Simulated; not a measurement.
Two members of one family (GaP nanocrystals, H-capped) that differ in charge, which shifts all levels, computed with an electronic-structure code in the gas phase. Levels of anions in sets without diffuse functions are rough. The structures are stationary points that may keep the symmetry of their start.

First: Ga10P11H28⁺, cut from wurtzite (singlet, charge 1, PBE-D4/def2-SVP geometry).

```xyz
49

P     1.3601   -3.7593   -2.1608
Ga   -0.8883   -2.6871   -2.0598
P    -1.3883   -2.8109    2.3700
Ga   -3.5533   -1.6784    2.8519
P     2.3864   -2.6544    1.1763
Ga    3.2837   -2.8945   -1.0426
Ga    0.3124   -1.4343    1.4629
P    -0.4352   -0.7928   -0.6559
P    -2.9133    0.4760    1.9354
Ga   -2.5176    0.4162   -0.4170
P     3.2216   -0.6246   -1.8319
Ga    1.1614    0.6292   -1.5964
P     0.2968    1.2847   -3.7018
P    -2.0363    2.6083   -1.2279
Ga   -1.7563    2.6918   -3.6368
P     0.7613    0.4485    2.7813
Ga   -1.3067    1.5680    3.2916
Ga    2.6781    1.5605    1.7949
P     1.5819    2.4458   -0.1791
P    -0.9649    3.7048    2.2305
Ga   -0.3673    3.8541   -0.0994
H     1.3116   -5.1334   -1.7668
H     1.7957   -3.9536   -3.5092
H    -1.7489   -3.7340   -1.2583
H    -1.1189   -2.1960   -3.5373
H    -1.5100   -3.9096    1.4646
H    -0.8423   -3.4945    3.5001
H    -4.5778   -2.3738    1.8861
H    -3.5685   -1.5979    4.4218
H     2.2465   -3.9795    1.6960
H     3.3932   -2.1555    2.0563
H     4.6647   -3.6217   -1.1490
H    -4.0957    1.2725    2.0774
H    -3.6610   -0.3083   -1.2219
H     3.6087   -0.6682   -3.2075
H     4.3236    0.1071   -1.2951
H     0.1310    0.0713   -4.4395
H     1.3635    1.8725   -4.4495
H    -3.2431    3.3455   -0.9984
H    -2.8571    1.8040   -4.3211
H    -1.2271    4.1107   -4.0567
H     1.2100   -0.0929    4.0282
H    -1.5929    1.6744    4.8305
H     3.5997    0.3771    1.2527
H     3.1749    2.7275    2.7206
H     2.5698    3.2141   -0.8742
H    -2.1355    4.4979    2.4416
H    -0.0368    4.4694    3.0033
H    -0.0937    5.3228   -0.5799
```

| level | HOMO (eV) | LUMO (eV) | gap (eV) |
| --- | --- | --- | --- |
| PBE-D4/def2-SVP | -8.53 | -4.79 | 3.74 |
| PBE-D4/def2-TZVP | -8.55 | -4.98 | 3.57 |
| B3LYP-D4/6-31G | -9.32 | -4.02 | 5.31 |
| PBE0-D4/def2-SVP | -9.54 | -4.09 | 5.45 |
| PBE0-D4/def2-TZVP | -9.52 | -4.25 | 5.28 |

Second: Ga12P11H32⁻, cut from zinc blende (singlet, charge -1, PBE-D4/def2-SVP geometry).

Cartesian coordinates in Å:
```
P -1.704 -3.405 2.369
P 3.983 -0.853 1.662
P 3.064 0.090 -2.324
P -2.659 -2.782 -1.254
P -0.313 -1.127 -3.473
P 0.813 -1.831 0.040
P -0.742 0.216 2.877
P 1.640 1.960 0.592
P -1.963 0.848 -0.661
P 0.490 2.498 -3.001
P -1.169 4.435 0.234
Ga 2.306 -2.601 1.737
Ga -0.862 -3.513 0.082
Ga -1.712 -1.659 4.058
Ga 1.562 -1.827 -2.185
Ga 3.511 1.504 2.020
Ga 2.431 2.302 -1.571
Ga -2.041 -2.836 -3.582
Ga -3.602 -0.847 -0.171
Ga -1.385 0.929 -2.926
Ga -0.049 0.301 0.576
Ga 0.855 4.034 1.510
Ga -3.019 2.858 0.086
H -3.043 -3.904 2.306
H -1.120 -4.540 3.019
H 5.048 -1.195 2.559
H 4.727 -1.021 0.449
H 3.567 0.179 -3.664
H 4.305 -0.226 -1.685
H -3.614 -3.844 -1.108
H 0.168 -0.974 -4.816
H 0.380 0.691 3.624
H -1.602 1.349 3.028
H 0.964 2.594 -4.351
H 0.018 3.843 -2.879
H -0.807 4.881 -1.078
H -1.706 5.684 0.689
H 2.989 -3.975 1.346
H 1.556 -2.405 3.125
H -0.290 -4.971 -0.146
H -0.673 -2.099 5.169
H -3.220 -1.311 4.372
H 2.321 -3.092 -2.750
H 4.778 2.322 1.524
H 3.029 1.552 3.532
H 3.530 3.381 -1.913
H -1.351 -4.226 -3.914
H -3.212 -2.257 -4.482
H -5.003 -0.461 -0.807
H -3.475 -1.120 1.399
H -2.445 1.397 -3.999
H 0.337 3.773 2.987
H 1.887 5.195 1.183
H -3.458 2.683 1.602
H -4.020 3.406 -1.016
```

Question: Estimate the same table for the second.

Answer: 
```json
{"level": "PBE-D4/def2-SVP", "HOMO (eV)": "-3.27", "LUMO (eV)": "0.51", "gap (eV)": "3.78"}
{"level": "PBE-D4/def2-TZVP", "HOMO (eV)": "-3.35", "LUMO (eV)": "0.23", "gap (eV)": "3.58"}
{"level": "B3LYP-D4/6-31G", "HOMO (eV)": "-4.05", "LUMO (eV)": "1.29", "gap (eV)": "5.34"}
{"level": "PBE0-D4/def2-SVP", "HOMO (eV)": "-4.28", "LUMO (eV)": "1.24", "gap (eV)": "5.52"}
{"level": "PBE0-D4/def2-TZVP", "HOMO (eV)": "-4.32", "LUMO (eV)": "0.97", "gap (eV)": "5.29"}
```

Wall-clock times with 49 to 55 atoms in the input: B3LYP-D4/6-31G single point (2 runs), 4.1 to 4.4 s each; PBE-D4/def2-SVP single point (4 runs), 3.9 to 11 s each; PBE-D4/def2-TZVP single point (4 runs), 6.5 to 23 s each; PBE0-D4/def2-SVP single point (5 runs), 6 to 27 s each; PBE0-D4/def2-TZVP single point (4 runs), 9.6 to 53 s each; PBE-D4/def2-SVP relaxation (2 runs), 20 to 83 s each. They ran on one NVIDIA H100 GPU, with 4 to 11 threads of AMD EPYC 7R13. Launch command of the longest: `dft run in.yaml --threads 11 --pin off --events-out ev --progress --plain --max-ram 166912MiB --backend cuda --devices 0, --max-vram 75GiB`. Each time covers all that its run computed. The hosts and some GPUs were shared, and the program was a development build.
